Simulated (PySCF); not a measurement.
Order these species by their calculated properties.

All species are isolated and taken at one optimised geometry, non-relativistic unless stated. Electronic properties by PySCF.

Dipoles, sizes and rotational constants follow the conformer. The torsions of the flexible species, by atom-mapped SMILES:
- `[CH3:1][S:2][CH2:3][c:4]1[cH:5][cH:6][cH:7][cH:8][cH:9]1`: C1–S2–C3–C4 58°, S2–C3–C4–C5 -118°
- `[CH3:1]/[C:2]([F:3])=[C:4](/[CH3:5])[C:6](=[O:7])[Cl:8]`: C2–C4–C6–O7 1°
- `[OH:1][c:2]1[cH:3][cH:4][cH:5][cH:6][c:7]1[F:8]`: H–O1–C2–C3 180°
- `[CH2:1]=[CH:2][P@:3](=[O:4])([OH:5])[C:6]#[C:7][CH3:8]`: C1–C2–P3–O4 -5°, H–O5–P3–C2 137°
- `[GeH3:1][CH2:2][SiH2:3][O:4][GeH3:5]`: Ge1–C2–Si3–O4 -179°, C2–Si3–O4–Ge5 175°
- `[CH:1]#[C:2][CH2:3][NH:4][SiH3:5]`: C2–C3–N4–Si5 81°
- `[CH:1]#[C:2][CH2:3][SH:4]`: H–S4–C3–C2 -179°

The conformers of `C[Si@@H]1CCC[Si@@H]1P` aren't listed.

Task: Rank by electronic spatial extent ⟨r²⟩ about the centre of nuclear charge, highest first (CAM-B3LYP/def2-SVPD at PBE0-D3(BJ)/def2-SVP geometries).
A. `C/C(F)=C(/C)C(=O)Cl`
B. `Cl[SiH](Cl)Cl`
C. `CSCC1=CC=CC=C1`
D. `P(C)(C)C`

Result: C (1568 bohr²), A (1270 bohr²), B (823 bohr²), D (440 bohr²).

Task: By how much do the two ends of that ranking differ?

Result: By 1128 bohr², between `CSCc1ccccc1` and `CP(C)C`.

Task: Rank by vertical ionisation energy, lowest first (ΔSCF CAM-B3LYP/def2-SVPD at PBE0-D3(BJ)/def2-SVP geometries).
A. `OC1=CC=CC=C1F`
B. `P[Si@@H]1[Si@@H](CCC1)C`
C. `S(Cc1ccccc1)C`
D. `CP(C)C`
E. `C/C(F)=C(/C)C(=O)Cl`
F. `[O]([SiH2][CH2][GeH3])[GeH3]`
G. `[P@](C#CC)(=O)(C=C)O`

Result: C (8.39 eV), D (8.55 eV), A (8.79 eV), B (8.93 eV), E (9.84 eV), G (10.01 eV), F (10.32 eV).

Task: Rank by HOMO–LUMO gap, highest first (CAM-B3LYP/def2-SVPD at PBE0-D3(BJ)/def2-SVP geometries).
A. `CP(C)C`
B. `C[Si@@H]1CCC[Si@@H]1P`
C. `FC1=NC(F)=C(F)C(F)=C1F`
D. `Cl[SiH](Cl)Cl`

Result: D (11.30 eV), B (9.24 eV), A (9.08 eV), C (8.75 eV).

Task: By how much do the two ends of that ranking differ?

Result: By 2.55 eV, between `Cl[SiH](Cl)Cl` and `Fc1nc(F)c(F)c(F)c1F`.

Task: Rank by smallest rotational constant, highest first (PBE0-D3(BJ)/def2-SVP).
A. `FC1=NC(F)=C(F)C(F)=C1F`
B. `C=C[P@](=O)(O)C#CC`
C. `[SiH3][AsH2]`
D. `C#CCN[SiH3]`
E. `SCC#C`

Result: C (3.719 GHz), E (2.765 GHz), D (1.767 GHz), B (0.896 GHz), A (0.625 GHz).

Task: Rank by static isotropic polarisability, lowest first (CAM-B3LYP/def2-SVPD at PBE0-D3(BJ)/def2-SVP geometries).
A. `[GeH3][CH2][SiH2][O][GeH3]`
B. `Fc1nc(F)c(F)c(F)c1F`
C. `C/C(F)=C(/C)C(=O)Cl`
D. `CSCC1=CC=CC=C1`
E. `Oc1ccccc1F`

Result: B (65.4 au), E (72.5 au), C (80.9 au), A (104.6 au), D (113.0 au).

Task: Rank by lowest singlet excitation, lowest first (TDDFT CAM-B3LYP/def2-SVPD at PBE0-D3(BJ)/def2-SVP geometries).
A. `CP(C)C`
B. `CSCc1ccccc1`
C. `Fc1nc(F)c(F)c(F)c1F`
D. `Cl[SiH](Cl)Cl`
E. `C=C[P@](=O)(O)C#CC`
F. `C[Si@@H]1CCC[Si@@H]1P`
G. `C/C(F)=C(/C)C(=O)Cl`
H. `[GeH3][CH2][SiH2][O][GeH3]`

Result: G (4.72 eV), B (5.27 eV), C (5.42 eV), E (5.74 eV), F (6.16 eV), A (6.36 eV), H (6.96 eV), D (7.73 eV).

Task: By how much do the two ends of that ranking differ?

Result: By 3.01 eV, between `Cl[SiH](Cl)Cl` and `C/C(F)=C(/C)C(=O)Cl`.

Wall-clock times: PBE0-D3(BJ)/def2-SVP geometry optimisation (5 runs, 7 to 15 atoms), 15 to 62 s each; TDDFT CAM-B3LYP/def2-SVPD (9 runs, 5 to 20 atoms), 29 s to 12 min each. They ran on 1 to 2 threads of various AMD EPYC, Arm Neoverse and Intel Xeon processors (where recorded). This isn't a like-for-like benchmark. Some hosts were shared with other jobs.
